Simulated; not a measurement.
Numerical settings for the einsteinium ion Es+, [Rn] 5f11 7s1. All-electron calculation, non-relativistic Kohn-Sham, PBE, spin-unpolarised, spherical densities, point nucleus; relativity is left out, which matters for an element this heavy. Program: a radial shooting solver on a logarithmic mesh with Libxc functionals. The defaults (mesh step 0.008 in ln r, mesh end at 40 bohr or more with all orbitals vanishing there, Anderson mixing 0.5 over 9 steps, residual threshold near 1e-9 with the energy settled to 1e-9 hartree or 1e-11 of itself, here a cap of 96 iterations) give E = -30549.525 hartree and 7s at -7.820 eV in 14 iterations. Run on one thread of a shared host, so times are rough (Arm Neoverse N1): 0.2 s of CPU time, 0.2 s wall, 14 iterations on 2686 mesh points. Changes against that run (0 stands for a change within the tolerance of the run):

| setting | iterations | converged | E (mhartree) | e(7s) (meV) | CPU (s) |
|---|---|---|---|---|---|
| mesh step in ln r 0.05 | 14 | yes | +0.613 | +0.0342 | 0.05 |
| mesh step in ln r 0.08 | 2 | no | diverged | - | 0.01 |
| mesh step in ln r 0.2 | 4 | no | diverged | - | 0.01 |
| mesh end (bohr) 5 | 13 | yes | +175 | +5.61e+03 | 0.17 |
| mesh end (bohr) 1 | 13 | level above zero | +4.76e+05 | +2.18e+06 | 0.13 |
| residual threshold 1e-13 | 25 | yes | 0 | 0 | 0.28 |
| residual threshold 0.001 | 10 | yes | 0 | +0.46 | 0.16 |
| mixing 0.05 | 23 | yes | 0 | 0 | 0.3 |
| linear mixing, mixing 0.8 | 96 | no | +7.34e+04 | +1.88e+03 | 2.2 |
| linear mixing, mixing 1 | 96 | no | +1.9e+06 | +6.34e+03 | 3.9 |
| mixing history 3 | 19 | yes | 0 | 0 | 0.23 |
| iteration cap 3 | 3 | no | +11.3 | -898 | 0.06 |

Settled on a wrong energy, with an occupied level pushed above zero by the early mesh end: mesh end (bohr) 1 (+476 hartree). Apart from these: settings that end as converged yet miss the energy by more than 1 mhartree: mesh end (bohr) 5 (+0.175 hartree). A mesh that ends early acts as a hard wall.
